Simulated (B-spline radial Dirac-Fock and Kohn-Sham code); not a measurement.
## Total and shell-resolved photoionisation of Lr³⁺

System: lawrencium as Lr³⁺, [Rn] 5f14.

Input file task.json (cfg lists n, l and occupation; rrms is the nuclear radius in fm):

```json
{"items": [{
  "Z": 103,
  "q": 3,
  "cfg": [[1, 0, 2], [2, 0, 2], [2, 1, 6], [3, 0, 2], [3, 1, 6], [3, 2, 10], [4, 0, 2], [4, 1, 6], [4, 2, 10], [4, 3, 14], [5, 0, 2], [5, 1, 6], [5, 2, 10], [5, 3, 14], [6, 0, 2], [6, 1, 6]],
  "A": 266,
  "rrms": 5.9465,
  "do": ["binding", "quiet", "photo"],
  "hv": [27.5, 33.2, 43.8, 139.0, 271.0, 387.0, 465.0, 502.0, 695.0, 1650.0, 1990.0, 2800.0, 5260.0, 8040.0, 33500.0, 40500.0, 58600.0, 64900.0, 75700.0, 80400.0, 117000.0, 140000.0, 142000.0, 143000.0]
}]}
```

Launch: `python xray_run.py task.json out`

The computed values come from a radial B-spline solver: Dirac-Hartree-Slater photoionisation with all multipoles and Dirac-Fock thresholds.

Computed thresholds (eV): K 152989.4, L1 30124.3, L2 29135.0, L3 22390.1, M1 7966.8, M2 7513.7, M3 5902.4, M4 5210.5, M5 4911.6, N1 2217.2, N2 2004.8, N3 1558.1, N4 1227.2, N5 1149.3, N6 712.2, N7 690.8, O1 551.8, O2 461.3, O3 345.0, O4 211.7, O5 194.4, O6 44.19, O7 41.62, P1 106.7, P2 76.61, P3 56.70.

```
photon energy (eV)  total (b)  K (%)  L (%)  M (%)  N (%)  O (%)  P (%)
               139  1.378e+07      –      –      –      –   95.9    4.1
               271     783100      –      –      –      –   83.0   17.0
               387     922800      –      –      –      –   91.9    8.1
               465  1.056e+06      –      –      –      –   94.6    5.4
               502  1.034e+06      –      –      –      –   95.0    5.0
               695     937200      –      –      –    5.9   90.6    3.5
              1650  1.722e+06      –      –      –   84.8   14.6    0.6
              1990  1.167e+06      –      –      –   84.1   15.3    0.6
              2800     570300      –      –      –   83.4   15.8    0.8
              5260     411400      –      –   67.9   26.1    5.6    0.4
              8040     179900      –      –   73.7   21.1    4.8    0.4
             33500      17850      –   73.2   19.7    5.5    1.4    0.2
             40500      11080      –   73.6   19.3    5.4    1.4    0.2
             58600       4296      –   74.2   18.9    5.3    1.4    0.2
             64900       3295      –   74.3   18.8    5.3    1.4    0.2
             75700       2204      –   74.4   18.7    5.3    1.4    0.2
             80400       1882      –   74.4   18.7    5.2    1.4    0.2
            117000      701.0      –   74.6   18.6    5.2    1.4    0.2
            140000      437.0      –   74.6   18.5    5.2    1.4    0.2
            142000      421.0      –   74.6   18.5    5.2    1.4    0.2
            143000      413.3      –   74.6   18.5    5.2    1.4    0.2
```

Run: 22 s of CPU time on 1 thread of Neoverse-N1 (shared host), peak memory 0.53 GiB.
